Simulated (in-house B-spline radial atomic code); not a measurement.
## PBE excitations of Th V (Th4+)

Method: PBE. Computed with a B-spline radial code for spherical atoms: linear response of the closed shell [Xe] 4f14 5d10 6s2 6p6 with the functional's adiabatic kernel; scalar-relativistic (spin-free one-electron X2C), finite nucleus, no spin-orbit coupling, no double excitations, S, P, D and F terms only; shells from n = 4 respond. Only terms of natural parity with L up to 3 were computed.

Spin-orbit coupling is strong here, so these LS terms don't match observed levels.

Command:
```bash
python run_td.py task.json out
```
Settings (radii: box in bohr, nucleus in fm):
```
Z                        90
electrons                86
configuration            [Xe] 4f14 5d10 6s2 6p6
hamiltonian              x2c
method                   pbe,pbe
box_radius               19.1
rms_radius               5.7848
intervals                70
```

Run time, properties included: 2.3 s on 1 thread of Intel(R) Xeon(R) 6975P-C (Granite Rapids), on a shared host.

The lowest states, in the order of their Tamm-Dancoff energies; the method's threshold (minus the highest occupied level) is 55.17 eV. Labels give the largest channel, * marks a mixed state, and oscillator strengths are full-response dipole values. Semilocal kernels can invert the small singlet-triplet splittings of Rydberg terms. Energies in eV:

| state | full response | Tamm-Dancoff | oscillator strength |
| --- | --- | --- | --- |
| 6p → 5f 3D | 18.006 | 18.072 | - |
| 6p → 5f 1D | 21.208 | 21.421 | - |
| 6p → 6d 3P | 22.305 | 22.367 | - |
| 6p → 6d 3F | 22.600 | 22.668 | - |
| 6p → 6d 1F | 23.950 | 23.972 | - |
| 6p → 7s 3P | 25.770 | 25.778 | - |
| 6p → 7s 1P | 26.039 | 26.094 | 0.0425 |
| 6p → 6d 1P | 28.058 | 28.742 | 6.63 |
| 6p → 7p 3S | 31.95 | 31.96 | - |
| 6p → 7p 3D | 32.30 | 32.30 | - |
| 6p → 7p 1D | 32.54 | 32.55 | - |
| 6p → 7p 1S | 33.95 | 34.07 | - |
| 6p → 7d 3P | ? | ? | - |
| 6p → 7d 3F | 39.76 | 39.78 | - |
| 6p → 6f 3D | 39.95 | 39.96 | - |
| 6p → 7d 1F | 40.04 | 40.04 | - |
| 6p → 6f 1D | 40.16 | 40.16 | - |
| 6p → 8s 3P | 40.22 | 40.22 | - |
| 6p → 8s 1P | 40.32 | 40.33 | 0.125 |
| 6p → 7d 1P | ? | ? | ? |
| 6s → 5f 3F | 41.24 | 41.27 | - |
| 6p → 8p 3S | 42.70 | 42.70 | - |

(1) Where does 6p → 7d 1P lie?

(2) Where does 6p → 7d 3P lie?

(3) How large is the singlet-triplet splitting of 6p → 5f (D terms) in Tamm-Dancoff?

(4) What polarisabilities and dispersion coefficient does the method give?

Answers

(1) At 40.70 eV in full response, 40.86 eV in Tamm-Dancoff, oscillator strength 0.553.

(2) At 39.71 eV in full response, 39.72 eV in Tamm-Dancoff.

(3) 3.35 eV, from the unrounded values.

(4) Dipole 7.664 bohr³, quadrupole 28.68 bohr⁵, C6 54.8 hartree·bohr⁶ for two such species.
